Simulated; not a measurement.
Species: the boron ion B4+. Configuration: 1s1.

All-electron calculation, non-relativistic Kohn-Sham, PBE, spin-polarised, spherical densities, point nucleus; open shells are filled with parallel spins first. Program: a radial shooting solver on a logarithmic mesh with Libxc functionals.

Energy parts (hartree):
total: -12.47419
kinetic: 12.46792
electron-nucleus: -24.96718
Hartree: 1.55628
exchange-correlation: -1.53122

Orbitals (lengths in bohr, moments of r in powers of bohr; r(90%) holds 90 % of the orbital's charge):
| orbital | occ. | eigenvalue (hartree) | r(90%) | <1/r> |
|---|---|---|---|---|
| 1s up | 1 | -11.34002 | 0.537 | 4.993 |

The highest occupied level is 1s up at -308.58 eV. Virial ratio -V/T = 2.00050. The density falls to 0.001 e/bohr^3 at r = 1.07 bohr. The electron density at the nucleus is 40.1 e/bohr^3.

Run time: the run behind this took 0.07 s of wall time on one thread (processor not recorded).
